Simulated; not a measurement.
Sr+, configuration [Kr] 5s1.

All-electron calculation, Dirac Kohn-Sham, PBEsol, spin-unpolarised, spherical densities, point nucleus; speed of light set to 13703.6 atomic units (100 times the physical value, a model run). Program: a radial shooting solver on a logarithmic mesh with Libxc functionals.

Energy parts (eV):
| part | energy |
|---|---|
| total | -85195.965 |
| kinetic | 85146.492 |
| electron-nucleus | -202967.962 |
| Hartree | 35381.611 |
| exchange-correlation | -2756.106 |

Orbitals (lengths in bohr, moments of r in powers of bohr; <r^-3> diverges for s and p1/2; r(max) is where P^2 peaks):
orbital  occ.  eigenvalue (eV)       <r^4>   r(max)      <r>  <r^-3>
1s1/2       2        -15607.81  0.00001188  0.02657  0.04020       -
2s1/2       2        -2089.147    0.002333   0.1494   0.1771       -
2p1/2       2        -1904.335    0.001591   0.1179   0.1523       -
2p3/2       4        -1904.328    0.001591   0.1179   0.1523    1658
3s1/2       2        -327.2076      0.1328   0.4464   0.5038       -
3p1/2       2        -259.5912      0.1454   0.4354   0.5036       -
3p3/2       4        -259.5902      0.1454   0.4354   0.5036   254.1
3d3/2       4        -137.0988      0.1841   0.3760   0.4969   35.18
3d5/2       6        -137.0986      0.1841   0.3760   0.4969   35.18
4s1/2       2         -45.8262       7.270    1.215    1.382       -
4p1/2       2         -29.1468       13.07    1.334    1.568       -
4p3/2       4         -29.1467       13.07    1.334    1.568   28.76
5s1/2       1          -8.2175       463.3    3.499    3.951       -

The highest occupied level is 5s1/2 at -8.217 eV. The density falls to 0.001 e/bohr^3 at r = 4.50 bohr.

The calculation behind this took 0.11 s on one thread (processor not recorded).
